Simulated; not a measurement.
Compare A (`C[CH](C)[AlH][OH]`) with its isomer B (`CO[CH](C)[AlH2]`).

Program: an electronic-structure code. Geometries: PBE0-D4/def2-TZVP. ΔE: electronic, gas phase. CCSD(T)/CBS is the MP2 limit (def2-TZVPP, def2-QZVPP) plus CCSD(T) − MP2 in def2-TZVPP, frozen cores. DFT in def2-TZVPP. B3LYP here is the variant with VWN-RPA as its local correlation; programs differ in this. One conformer a species, not always the lowest.

(1) Which isomer does CCSD(T)/CBS put lower? Give the gap. (An estimate is asked.)

(2) Give E(B) − E(A) in kJ/mol with HF/def2-TZVPP, CCSD(T)/def2-SVP, LDA (SPW92), CCSD/def2-TZVPP, B3LYP, PBE-D4, ωB97M-V. (Best estimate.)

(3) Does the order hold for the free energy at 298.15 K (harmonic terms from PBE0-D4)? (Estimate.)

Largest T1 diagnostic: 0.011.

Answers

(1) The calculation gave: A, by 281.7 kJ/mol.

(2) The calculation gave: HF/def2-TZVPP 268.5, CCSD(T)/def2-SVP 260.2, LDA (SPW92) 258.8, CCSD/def2-TZVPP 278.3, B3LYP 269.0, PBE-D4 261.9, ωB97M-V 273.4. None reverses the order clearly.

(3) The calculation gave: Yes: G(B) − G(A) = +275.0 kJ/mol, for one conformer each. Modes under 60 cm⁻¹, often nearly free rotors, make the harmonic entropy too high.

In def2-TZVPP, CCSD(T) changes the Hartree–Fock value by +8.9 kJ/mol (the triples alone add −1.0 kJ/mol) and MP2 changes it by +23.7 kJ/mol. From BLYP to BHLYP (50 % exact exchange), in def2-TZVPP and without D4, E(B) − E(A) moves by +9.9 kJ/mol.

Wall-clock times of runs on species here (14 atoms): PBE-D4/def2-TZVPP single point (2 runs), 1.7 to 2.6 s each; B97M-V/def2-TZVPP single point (2 runs), 4.7 to 8 s each; MP2/def2-QZVPP single point (2 runs), 19 to 26 s each; CCSD(T)/def2-TZVPP single point (2 runs), 1.9 to 3.2 min each. They ran on 4 threads of AMD EPYC 7B13 or Intel Xeon Platinum 8581C. The hosts were shared, so the times are rough. The program was a development build.
